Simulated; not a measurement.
`[SiH3]C([SiH3])(Cl)Cl` + `[NH2][SnH3]` → `[SiH3][NH][SnH3]` + `[SiH3]C(Cl)Cl`  (ligand exchange at the Si–C bond)

Isolated molecules relaxed with PBE0-D4/def2-TZVP; ΔE leaves out vibrations. CCSD(T)/CBS is the MP2 limit (def2-TZVPP, def2-QZVPP) plus CCSD(T) − MP2 in def2-TZVPP, frozen cores. Functionals use def2-TZVPP. def2 core potentials past Kr. For Sn outer-core shells are correlated without core-valence functions, which leaves a few kJ/mol of doubt a bond.

`[SiH3]C([SiH3])(Cl)Cl`:

Cartesian coordinates in Å:
```
Si -0.096 0.562 1.540
C 0.556 0.323 -0.226
Si -0.430 -0.868 -1.326
Cl 0.549 1.926 -1.024
Cl 2.225 -0.312 -0.104
H 0.795 1.516 2.239
H -1.480 1.090 1.454
H -0.095 -0.760 2.215
H -0.431 -2.202 -0.677
H 0.225 -0.923 -2.653
H -1.817 -0.353 -1.438
```

`[NH2][SnH3]`:

Z-matrix (Å, degrees):
```
Sn
N 1 2.032
H 1 1.717 2 113.4
H 1 1.704 2 105.9 3 -120.4
H 1 1.704 2 105.9 3 120.4
H 2 1.012 1 112.9 3 -61.0
H 2 1.012 1 112.9 3 60.8
```

`[SiH3][NH][SnH3]`:

Z-matrix (Å, degrees):
```
Si
N 1 1.713
H 1 1.489 2 106.5
H 1 1.491 2 112.5 3 119.4
H 1 1.492 2 113.9 3 -119.0
Sn 2 2.025 1 126.8 3 11.2
H 2 1.009 1 118.2 3 -177.9
H 6 1.704 2 107.5 1 -52.1
H 6 1.705 2 105.7 1 -172.3
H 6 1.709 2 109.8 1 67.9
```

`[SiH3]C(Cl)Cl`:

Z-matrix (Å, degrees):
```
Si
C 1 1.897
H 1 1.484 2 108.3
H 1 1.484 2 108.3 3 119.6
H 1 1.480 2 107.7 3 -120.2
Cl 2 1.776 1 109.4 3 -178.5
Cl 2 1.776 1 109.4 3 59.0
H 2 1.088 1 113.4 3 -59.7
```

```csv
level,ΔE (kcal/mol),difference from CCSD(T)/CBS
PBE-D4,-11.7,2.7
r2SCAN-D4,-13.7,0.7
PBE0-D4,-13.3,1.1
ωB97M-V,-14.0,0.4
B2PLYP,-15.4,-1.0
PBE,-12.8,1.6
r2SCAN,-14.0,0.4
HF/def2-TZVPP,-20.2,-5.8
SCS-MP2/def2-TZVPP,-15.2,-0.8
CCSD/def2-TZVPP,-15.4,-1.0
CCSD(T)/def2-TZVPP,-14.3,0.1
HF/def2-QZVPP,-20.5,-6.1
MP2/def2-QZVPP,-14.2,0.2
SCS-MP2/def2-QZVPP,-15.4,-1.0
HF/CBS(def2),-20.6,-6.2
MP2/CBS(def2),-14.1,0.3
CCSD(T)/CBS,-14.4,0
```

Largest T1 diagnostic among the species: 0.013.

The D4 term adds +1.8 kcal/mol with B3LYP and +1.0 kcal/mol with PBE0; it sums over pairs of atoms, weighted by their polarisabilities, and B3LYP, whose exchange is more repulsive, gets the larger term. In def2-TZVPP, CCSD(T) changes the Hartree–Fock value by +5.9 kcal/mol (the triples alone add +1.1 kcal/mol) and MP2 changes it by +6.1 kcal/mol.

B3LYP here is the variant with VWN-RPA as its local correlation; programs differ in this.

CCSD(T)/CBS has its own doubt, a few kJ/mol and more with outer-core shells, so smaller differences from it don't rank the levels.

Wall-clock times of runs on species here (7 to 11 atoms): PBE-D4/def2-TZVPP single point (4 runs), 1.8 to 3.9 s each on 2 to 4 threads; r2SCAN-D4/def2-TZVPP single point (4 runs), 3.7 to 8 s each on 2 to 4 threads; B97M-V/def2-TZVPP single point (3 runs), 6 to 14 s each on 2 threads; MP2/def2-QZVPP single point (4 runs), 9.5 to 32 s each on 2 to 4 threads; PBE0-D4/def2-TZVP relaxation (4 runs), 12 s to 1.9 min each on 2 to 4 threads; CCSD(T)/def2-TZVPP single point (4 runs), 31 s to 4 min each on 2 to 4 threads. They ran on Arm Neoverse V1 or Intel Xeon 6975P-C (where recorded). Some hosts were shared, and the program was a development build.
